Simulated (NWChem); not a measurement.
System: BNH6; SMILES of its parts B.N

Here is an NWChem input.

```
start job
memory heap 200 mb stack 900 mb global 1100 mb
geometry units angstroms noautosym nocenter noautoz
  B      0.000000     0.000000     0.925782
  H      1.160926     0.212454     1.251465
  H     -0.764454     0.899165     1.251465
  H     -0.396473    -1.111619     1.251465
  N      0.000000     0.000000    -0.709906
  H      0.614166    -0.726393    -1.079678
  H      0.321992     0.895080    -1.079678
  H     -0.936158    -0.168687    -1.079678
end
basis spherical
  * library 6-31g*
end
dft
  xc pbe0
  iterations 150
end
tddft
  nroots 8
end
task tddft energy
```

Structure relaxed at the PBE0/def2-SVP level.

Vertical excitations in the gas phase.

Problem. What results follow from this input? (PBE0/6-31G* (spherical d), full TDDFT.) Quantities: lowest excitation, singlet (eV); oscillator strength of that lowest state; lowest triplet (eV); orbital gap (eV).

Solution. 
```yaml
lowest excitation, singlet (eV): 7.25
oscillator_strength_of_that_lowest_state: 0.000
lowest triplet (eV): 7.08
orbital gap (eV): 8.61
```
